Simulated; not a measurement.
Ca3+, 17 electrons, occupied as [Ne] 3s2 3p5.

Calculated with a radial shooting solver on a logarithmic mesh with Libxc functionals: scalar-relativistic Kohn-Sham, XLYP, spin-polarised, spherical densities, finite nucleus; open shells are filled with parallel spins first; Fermi nuclear charge, rms radius 3.4776 fm.

Energy parts (eV):
part                      energy
total                 -18454.626
kinetic                18582.525
electron-nucleus      -43245.084
Hartree                 7173.051
exchange-correlation    -965.118

Orbitals (lengths in bohr, moments of r in powers of bohr; <r^-3> diverges for s and p1/2):
orbital	occ.	eigenvalue (eV)	<r^4>	<1/r>	<r^2>	<r^-3>
1s up	1	-3989.035	0.0001624	19.74	0.007940	-
1s down	1	-3988.723	0.0001624	19.75	0.007939	-
2s up	1	-450.2494	0.04379	4.049	0.1571	-
2s down	1	-449.9961	0.04370	4.048	0.1570	-
2p up	3	-370.9600	0.03666	3.954	0.1327	187.7
2p down	3	-370.5866	0.03658	3.953	0.1326	187.6
3s up	1	-79.8578	3.316	1.248	1.445	-
3s down	1	-78.3990	3.378	1.245	1.455	-
3p up	3	-60.1988	4.820	1.134	1.693	21.95
3p down	2	-58.8187	4.978	1.129	1.715	21.79
3d up	0	-31.4674	13.40	0.8707	2.587	1.618
3d down	0	-30.3780	14.67	0.8592	2.696	1.582
4s up	0	-24.7586	113.1	0.4756	8.890	-
4s down	0	-24.4949	116.3	0.4720	9.016	-

The highest occupied level is 3p down at -58.819 eV. Spin moment in Bohr magnetons: 1. The density falls to 0.001 e/bohr^3 at r = 2.82 bohr. Summed over all electrons, <r^2> = 12.53 bohr^2, which gives a Langevin (diamagnetic) susceptibility term of -9.93 x 10^-6 cm^3/mol.

Timing: the run behind this took 0.26 s on one thread (processor not recorded).
